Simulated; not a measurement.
Species: Ac36+. Configuration: [Kr] 4d10 4f7. All-electron calculation, non-relativistic Kohn-Sham, PBE, spin-polarised, spherical densities, point nucleus; open shells are filled with parallel spins first (spin-orbit coupling, left out, can overturn this in heavy ions); relativity is left out, which matters for an element this heavy. Program: a radial shooting solver on a logarithmic mesh with Libxc functionals.

Radial electron density D(r) = 4 pi r^2 rho(r):

r (bohr),D(r) (e/bohr),spin D(r)
0.0005648,1.841,-0.0000346
0.0007295,2.983,-0.0000561
0.0009499,4.863,-0.0000915
0.001227,7.724,-0.000145
0.001598,12.26,-0.000231
0.002064,18.83,-0.000354
0.002666,28.23,-0.000532
0.003472,41.50,-0.000782
0.004485,57.88,-0.00110
0.005839,77.32,-0.00148
0.007543,95.89,-0.00190
0.009822,110.2,-0.00239
0.01269,115.3,-0.00305
0.01639,111.6,-0.00430
0.02134,106.5,-0.00684
0.02757,113.3,-0.0104
0.0359,137.4,-0.0107
0.04637,160.9,0.0104
0.0599,160.6,0.116
0.07799,142.3,0.542
0.1007,142.8,1.90
0.1312,155.0,5.57
0.1695,128.5,12.4
0.2189,89.25,20.6
0.285,91.78,24.4
0.3682,86.45,18.8
0.4794,41.16,8.44
0.6193,8.757,2.03
0.8064,0.6525,0.200
1.042,0.01617,0.00704

D(r) has 4 maxima, at r = 0.0127, 0.0527, 0.130, 0.316 bohr, and minima at 0.0219, 0.0879, 0.241 bohr, inside which lie 1.92, 11.50, 30.57 electrons.

Run time: the calculation behind this needed 0.25 s (wall time) on one thread (processor not recorded).
